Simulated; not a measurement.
Born–Oppenheimer molecular dynamics of CH₇AlFNO (12 atoms, charge 0, multiplicity 1). It starts from a rough guess of a transition structure, not a stationary point.

Level of theory: UKS PBE0/STO-3G.

| Property | Result |
| --- | --- |
| ensemble | NVE (velocity Verlet) |
| time step | 0.5 fs |
| steps asked | 150 |
| starting velocities drawn for | 100 K |
| seed | 556066 |

Frames 2.5 fs apart, positions in Å.

Velocities at 10.0 fs (Å/ps):

```
Al 9.02 10.91 8.07
O -20.43 3.53 4.74
C -0.85 4.53 -6.96
N 4.36 -5.62 6.12
H -13.18 -6.61 -2.66
F 4.98 -14.56 -15.57
H -37.50 -55.29 29.86
H 8.97 4.56 -15.89
H -13.33 20.79 -2.48
H -15.88 5.91 -10.91
H 11.82 -27.14 -1.01
H -2.28 8.27 3.03
```

```xyz
12
Properties=species:S:1:pos:R:3 time_fs=10.0 energy_less_start_eV=-1.615 T=1345
Al -0.203 0.135 -0.092
O 1.672 0.867 -0.332
C -0.321 -1.557 0.840
N -1.124 0.722 -1.490
H 1.246 1.604 0.488
F 0.129 1.648 1.074
H 2.173 0.282 0.292
H 0.116 -1.481 1.839
H 0.258 -2.315 0.325
H -1.326 -1.978 0.970
H -1.864 0.245 -1.980
H -0.910 1.613 -1.948
12
Properties=species:S:1:pos:R:3 time_fs=12.5 energy_less_start_eV=-1.818 T=1504
Al -0.179 0.166 -0.071
O 1.619 0.873 -0.319
C -0.324 -1.543 0.822
N -1.111 0.708 -1.472
H 1.179 1.575 0.475
F 0.141 1.609 1.033
H 2.087 0.150 0.353
H 0.137 -1.469 1.806
H 0.240 -2.285 0.302
H -1.354 -1.950 0.939
H -1.846 0.170 -1.992
H -0.920 1.627 -1.940
12
Properties=species:S:1:pos:R:3 time_fs=15.0 energy_less_start_eV=-1.783 T=1474
Al -0.153 0.202 -0.051
O 1.570 0.867 -0.302
C -0.331 -1.525 0.805
N -1.097 0.692 -1.452
H 1.095 1.546 0.467
F 0.148 1.567 0.992
H 1.970 0.128 0.314
H 0.148 -1.461 1.792
H 0.248 -2.298 0.246
H -1.348 -1.896 0.907
H -1.797 0.124 -1.987
H -0.947 1.600 -1.923
12
Properties=species:S:1:pos:R:3 time_fs=17.5 energy_less_start_eV=-1.240 T=1059
Al -0.130 0.238 -0.033
O 1.527 0.849 -0.290
C -0.331 -1.504 0.784
N -1.084 0.675 -1.430
H 1.096 1.555 0.457
F 0.144 1.529 0.960
H 1.895 0.158 0.244
H 0.138 -1.468 1.782
H 0.231 -2.287 0.207
H -1.350 -1.837 0.884
H -1.719 0.103 -1.959
H -0.982 1.564 -1.911
12
Properties=species:S:1:pos:R:3 time_fs=20.0 energy_less_start_eV=-1.063 T=918
Al -0.112 0.268 -0.021
O 1.493 0.830 -0.294
C -0.322 -1.480 0.761
N -1.068 0.658 -1.404
H 1.190 1.595 0.447
F 0.127 1.502 0.944
H 1.965 0.094 0.268
H 0.108 -1.492 1.767
H 0.180 -2.242 0.194
H -1.380 -1.784 0.867
H -1.676 0.042 -1.954
H -1.013 1.558 -1.916
12
Properties=species:S:1:pos:R:3 time_fs=22.5 energy_less_start_eV=-0.770 T=695
Al -0.103 0.287 -0.016
O 1.482 0.802 -0.308
C -0.315 -1.452 0.740
N -1.054 0.643 -1.379
H 1.277 1.614 0.450
F 0.102 1.492 0.947
H 2.068 0.092 0.260
H 0.077 -1.528 1.756
H 0.145 -2.229 0.160
H -1.386 -1.724 0.843
H -1.641 -0.033 -1.944
H -1.040 1.542 -1.913
12
Properties=species:S:1:pos:R:3 time_fs=25.0 energy_less_start_eV=-1.211 T=1033
Al -0.103 0.293 -0.017
O 1.501 0.768 -0.325
C -0.312 -1.421 0.722
N -1.047 0.629 -1.364
H 1.296 1.564 0.439
F 0.074 1.504 0.969
H 2.128 0.201 0.160
H 0.060 -1.567 1.748
H 0.128 -2.249 0.105
H -1.365 -1.655 0.806
H -1.571 -0.072 -1.893
H -1.066 1.501 -1.892
12
Properties=species:S:1:pos:R:3 time_fs=27.5 energy_less_start_eV=-1.617 T=1346
Al -0.111 0.289 -0.021
O 1.536 0.740 -0.348
C -0.306 -1.397 0.706
N -1.044 0.616 -1.355
H 1.238 1.469 0.409
F 0.045 1.531 1.006
H 2.270 0.253 0.081
H 0.055 -1.596 1.726
H 0.096 -2.228 0.077
H -1.373 -1.593 0.760
H -1.512 -0.122 -1.851
H -1.093 1.482 -1.886
12
Properties=species:S:1:pos:R:3 time_fs=30.0 energy_less_start_eV=-1.474 T=1238
Al -0.121 0.277 -0.025
O 1.581 0.717 -0.374
C -0.300 -1.383 0.692
N -1.047 0.606 -1.351
H 1.153 1.407 0.407
F 0.019 1.568 1.049
H 2.460 0.247 0.029
H 0.059 -1.609 1.692
H 0.055 -2.172 0.068
H -1.403 -1.542 0.717
H -1.492 -0.203 -1.850
H -1.128 1.482 -1.901
12
Properties=species:S:1:pos:R:3 time_fs=32.5 energy_less_start_eV=-1.296 T=1098
Al -0.131 0.263 -0.028
O 1.635 0.696 -0.397
C -0.303 -1.378 0.682
N -1.058 0.596 -1.360
H 1.122 1.408 0.450
F -0.002 1.607 1.092
H 2.508 0.291 -0.060
H 0.072 -1.608 1.671
H 0.043 -2.154 0.021
H -1.400 -1.503 0.689
H -1.468 -0.231 -1.853
H -1.169 1.456 -1.917
12
Properties=species:S:1:pos:R:3 time_fs=35.0 energy_less_start_eV=-0.822 T=736
Al -0.138 0.251 -0.028
O 1.684 0.681 -0.415
C -0.312 -1.382 0.677
N -1.077 0.587 -1.377
H 1.178 1.440 0.500
F -0.018 1.643 1.129
H 2.515 0.327 -0.120
H 0.088 -1.601 1.670
H 0.053 -2.161 -0.045
H -1.383 -1.488 0.688
H -1.444 -0.212 -1.862
H -1.214 1.419 -1.938
12
Properties=species:S:1:pos:R:3 time_fs=37.5 energy_less_start_eV=-0.724 T=657
Al -0.139 0.246 -0.025
O 1.713 0.681 -0.427
C -0.321 -1.401 0.672
N -1.099 0.579 -1.398
H 1.280 1.455 0.512
F -0.026 1.672 1.158
H 2.629 0.280 -0.094
H 0.100 -1.595 1.663
H 0.050 -2.139 -0.063
H -1.405 -1.513 0.717
H -1.457 -0.233 -1.921
H -1.259 1.413 -1.977
```

Of the whole run (75 fs, mean temperature of the second half 853 K): The conserved energy stayed within 0.65 meV per atom of its start (net change -0.21 meV per atom), so the integration is sound. The system heated up, since it started high on the potential surface and ran downhill. A run of 0.075 ps of so small a system gives no equilibrium averages. The orbitals stay closed-shell, which can raise the energy where a bond breaks towards radicals; this wasn't checked here. Limits of this set-up: minimal basis.

Run time: 11 min on 1 CPU thread of a shared host.
